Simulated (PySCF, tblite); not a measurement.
Isomers of C4H3F2O2 (doublet state), one GFN2-xTB conformer each. Single-point energies are computed at B3LYP/pcH-1 (PySCF, gas phase, no added dispersion term), electronic only. GFN2-xTB treats the open shell by occupation alone, and not every SCF solution was tested for stability.

**Question.** Rank them by B3LYP/pcH-1 energy, lowest first (kcal/mol).
A. `O=C1C[C@@H](F)O[C]1F` [radical]
B. `[OH:1][C:2]1=[C:3]([F:4])[CH:5][C@@H:6]([F:7])[O:8]1` (doublet state) with H–O1–C2–C3 -177°

**Answer.** A (0.0), B (13.0).

As drawn, the higher has an O–H bond, which the lower lacks. GFN2-xTB itself gives, in the same order: 0.0, 2.4. Both levels put the same isomer lowest.

**Question.** What happens when harmonic zero-point energies from GFN2-xTB frequencies are added?

**Answer.** 
| SMILES | ZPE (kcal/mol) | electronic (kcal/mol) | with ZPE (kcal/mol) |
| --- | --- | --- | --- |
| O=C1C[C@@H](F)O[C]1F | 41.8 | 0.0 | 0.0 |
| OC1=C(F)[CH][C@@H](F)O1 | 40.9 | 13.0 | 12.1 |

The zero-point energies span 0.9 kcal/mol. The order is unchanged.

Wall time of the runs with 11 atoms in the input: PySCF (2 runs), 29 to 45 s each. They ran on one thread of Arm Neoverse V1 or Intel Xeon 6975P-C. Each time covers all that its run computed. The hosts were shared with other jobs, which can slow a run.
